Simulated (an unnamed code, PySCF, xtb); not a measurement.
Energy difference R1 → P1, each structure at its B3LYP-D3(BJ)/def2-TZVP stationary point, reached from a drawn start; harmonic modes at that level show minima.
R1, FGe2H7O (SMILES F.[GeH3][O][GeH3]) (charge 0, multiplicity 1):
```xyz
11

O      0.10702    -0.23676    -0.16400
Ge    -1.60173    -0.36197     0.39883
H     -2.09348    -1.70906    -0.13404
H     -2.37738     0.82824    -0.19140
H     -1.59368    -0.29933     1.93592
Ge     1.26159     1.11656     0.13220
H      0.65283     2.39248    -0.47443
H      2.55450     0.69037    -0.56587
H      1.42990     1.26311     1.65431
H      0.66582    -1.47676    -1.03821
F      0.99462    -2.20687    -1.55360
```
P1, FGe2H7O (SMILES [F][GeH3].[OH][GeH3]) (charge 0, multiplicity 1):
```tsv
atom	x (Å)	y (Å)	z (Å)
Ge	-1.4929	-0.7001	1.4888
H	-0.9738	-1.6651	0.4200
H	-2.5377	0.2924	0.9767
H	-1.9262	-1.4187	2.7742
F	-0.0956	0.2691	1.9871
Ge	1.4009	0.3760	-1.6165
H	2.7339	1.1298	-1.4434
H	0.8963	0.4519	-3.0625
H	1.5627	-1.0888	-1.1596
O	0.1139	1.1702	-0.6548
H	0.3185	1.1832	0.2901
```

P less R. No zero-point or thermal terms; no spin–orbit coupling. One arrangement of each flexible species, with no search for the lowest. No counterpoise correction.

Frozen-core correlation throughout. In cc and def2 sets filled d and f shells under p-block atoms count as core.

The values were computed with the unnamed code; PySCF for the D3/D4 terms; xtb for the GFN methods. No computed number here is a measurement.

```tsv
level	reaction energy (eV)
GFN2-xTB	-0.940
BLYP-D3(BJ)/def2-TZVPPD	-0.043
r2SCAN-D3(BJ)/def2-TZVPPD	-0.055
B3LYP/def2-TZVPPD	-0.067
PBE0-D3(BJ)/def2-TZVPPD	-0.005
BHLYP-D3(BJ)/def2-TZVPPD	-0.026
wB97X-V/def2-TZVPPD	[?]
CCSD/aug-cc-pVDZ	[?]
CCSD(T)/aug-cc-pVTZ	[?]
```

Some entries are withheld; supply them.


- wB97X-V/def2-TZVPPD, reaction energy (eV): -0.054
- CCSD/aug-cc-pVDZ, reaction energy (eV): -0.118
- CCSD(T)/aug-cc-pVTZ, reaction energy (eV): -0.032
